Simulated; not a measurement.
Values are calculated unless marked as measured or tabulated.
How relativity changes the ionisation of neutral seaborgium ([Rn] 5f14 6d4 7s2) to Sg+ ([Rn] 5f14 6d3 7s2). Spin-unpolarised spherical Kohn-Sham, PBE, point nucleus unless stated (finite: rms radius 5.9666 fm), a radial shooting solver on a logarithmic mesh with Libxc functionals. A level marked "c x" has the speed of light scaled by that factor and shares open shells by 2j + 1; other Dirac levels either fill j = l - 1/2 first or share by 2j + 1.

level,E(Sg) (hartree),E(Sg+) (hartree),IE (eV),HOMO,<r> HOMO (bohr)
non-rel.,-35929.7650,-35929.3778,10.538,7s,3.829
scalar-rel.,-40534.2339,-40533.9548,7.595,6d,2.368
"scalar-rel., finite nucleus",-40454.3962,-40454.1159,7.627,6d,2.365
"Dirac, 2j+1 shares",-40828.2265,-40827.9456,7.643,6d5/2,2.476
"Dirac, low j first",-40828.3444,-40828.0496,8.024,6d3/2,2.290
"Dirac, 2j+1 shares, finite nucleus",-40745.5784,-40745.2963,7.676,6d5/2,2.473
"Dirac, c x 2",-36838.5519,-36838.1899,9.849,7s1/2,3.652
"Dirac, c x 10",-35963.6793,-35963.2930,10.511,7s1/2,3.822
"Dirac, c x 100",-35930.1033,-35929.7160,10.538,7s1/2,3.829

NIST Atomic Spectra Database: 7.8 eV (semi-empirical). The relativistic part of the total energy of Sg is -4816 hartree (Dirac, 2j+1 shares, finite nucleus), 13 % of the non-relativistic value. Spin polarisation and multiplet splitting of open shells are left out at every level.

Beside tabulated values, note that relativity, absent from the non-relativistic runs, is large for the heavy elements, and spin-unpolarised runs miss the spin-polarisation part of the exchange energy of open shells, and scalar-relativistic runs lack spin-orbit coupling.

Run times: 18 timed runs behind this took 0.14 to 0.25 s of wall time each (median 0.23 s), on one thread (processor not recorded).
